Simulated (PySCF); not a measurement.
# Structure from NMR data

The spectra below were simulated for a compound C5H5NO.

1H NMR (600 MHz, computed): δ 8.33 (m, 1H), 8.12 (m, 1H), 7.24 (m, 1H), 7.16 (m, 1H), 3.85 (br s, 1H).

13C{1H} NMR (computed): δ 157.4, 147.0, 139.7, 129.3, 125.5.

PySCF calculation with geometry: PBE0-D3(BJ)/def2-SVP, J: B3LYP/pcJ-1 (spin–dipole term only in couplings to heteroatoms) and NMR shieldings at PBE0/pcSseg-1/GIAO; no relativistic terms, no solvent, single conformer.

δ = σ(ref) − σ, references computed at the same level: 1H and 13C against TMS.

Question: Propose a structure and justify it.

Answer: 
Rings plus π bonds: 4 (1 ring in the answer). 5 carbon signals for 5 carbons: no two carbons are equivalent. Carbon types of the structure: 1 × C, 4 × CH, leaving 1 H on heteroatoms. δC 157.4: aromatic carbon bearing oxygen; the electronegative substituent deshields the carbon that carries it. δC 147.0, 139.7: aromatic CH next to a ring nitrogen. δC 129.3, 125.5: aromatic CH. δH 8.33, 8.12: hydrogen on an aromatic CH next to a ring nitrogen; ring current plus the neighbouring ring nitrogen. δH 7.24, 7.16: hydrogen on an aromatic CH; the ring current deshields protons in the ring plane. δH 3.85: hydrogen on a phenol-type oxygen; labile proton, position sensitive to the medium.

Structure: 3-Hydroxypyridine.

This is the structure that produced the data.

OH/NH shifts are gas-phase values; hydrogen bonding in solution moves them, usually downfield. Splittings below 1 Hz are ignored in the labels, and close J values are merged. Unscaled 3J(H,H) at this level run about 10 % above measured values. Shifts are as computed. Against solution values, carbons near 30 ppm lie about +2 ppm off and those near 130 ppm about +5 ppm. Of 1211 compounds with measured shifts, 218 miss one by over three times the rms of a fit or turn the order of signals round; such compounds aren't used in these exercises.

Wall-clock times with 12 atoms in the input: PBE0/pcSseg-1 NMR shielding, 13 s; B3LYP/pcJ-1 indirect spin-spin coupling, 34 s. They ran on one thread (processor not recorded). This isn't a like-for-like benchmark.
